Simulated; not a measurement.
Reaction: CH4Si (SMILES C=[SiH2]) → CH3Si (SMILES C=[SiH], doublet) + H (doublet) (the H-Si bond breaks)
Each species at its own B3LYP-D3(BJ)/def2-TZVP minimum.

Total energies in hartree. Radicals and triplets start from unrestricted determinants; spin-orbit coupling is neglected. Cores are frozen in correlated methods. No relativity. For partners of very few electrons the exact lower level stands in for a higher one. The restricted determinant of CH4Si (C=[SiH2], singlet) is unstable towards broken spin symmetry in at least one set run. The UHF reference of CH3Si (C=[SiH], doublet) is spin-contaminated (<S^2> up to 0.44 over the pure value in the sets run).

| species | HF/cc-pV(T+d)Z | CCSD(T)/cc-pV(T+d)Z | HF/cc-pV(Q+d)Z | CCSD(T)/cc-pV(Q+d)Z | CCSDT(Q)/cc-pV(T+d)Z |
|---|---|---|---|---|---|
| 1: CH4Si (methylidenesilane, SMILES C=[SiH2]) | -329.08975 | -329.42985 | -329.09617 | -329.45243 | -329.43169 |
| 2: CH3Si (SMILES C=[SiH], doublet) | -328.47806 | -328.77897 | -328.48384 | -328.79974 | -328.78234 |
| 3: H (doublet) | -0.49981 | -0.49981 | -0.49995 | -0.49995 | -0.49981 |

Question: Work out the bond dissociation energy (electronic) in kcal/mol: take Hartree-Fock from cc-pV(Q+d)Z, extrapolate the CCSD(T) correlation energy as X^-3 (X = 3, 4), and add CCSDT(Q) - CCSD(T) in cc-pV(T+d)Z. 1 hartree = 627.51 kcal/mol.

Answer: 
Species 1: correlation (64·(-0.35626) - 27·(-0.34010))/37 = -0.36805; step -0.00184; E1 = -329.09617 + (-0.36805) + (-0.00184) = -329.46606
Species 2: correlation (64·(-0.31590) - 27·(-0.30091))/37 = -0.32684; step -0.00337; E2 = -328.48384 + (-0.32684) + (-0.00337) = -328.81405
Species 3: correlation (64·(0.00000) - 27·(0.00000))/37 = 0.00000; step +0.00000; E3 = -0.49995 + (0.00000) + (+0.00000) = -0.49995
-1·E1 +1·E2 +1·E3 = 0.15206 hartree = 95.4 kcal/mol.
